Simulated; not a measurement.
Charge is removed step by step from the 6p3/2 level of neutral actinium, starting from [Hg] 6p(1/2: 2, 3/2: 4) 6d1 7s2. Method: Dirac Kohn-Sham, BLYP, spin-unpolarised, spherical densities, finite nucleus; open shells fill j = l - 1/2 first; Fermi nuclear charge, rms radius 5.6697 fm; computed with a radial shooting solver on a logarithmic mesh with Libxc functionals.

removed (e)  E - E(0) (eV)  eigenvalue (eV)  E minus straight line (eV)
0                    0.000          -18.028                       0.000
0.25                 4.752          -20.010                      -0.786
0.5                 10.014          -22.096                      -1.063
0.75                15.808          -24.267                      -0.807
1                   22.153          -26.509                       0.000

Removing the whole electron costs 22.153 eV by Delta-SCF, against 18.028 eV from minus the eigenvalue at the starting occupation. Slater's transition state (half an electron removed) gives 22.096 eV. Integrating minus the eigenvalue over the occupation (Janak's theorem) gives 22.153 eV. The mean slope of the eigenvalue, de/dn, is 8.48 eV per electron.

Timing: 5 timed runs behind this took 0.14 to 0.15 s of wall time each (median 0.14 s), on one thread (processor not recorded).
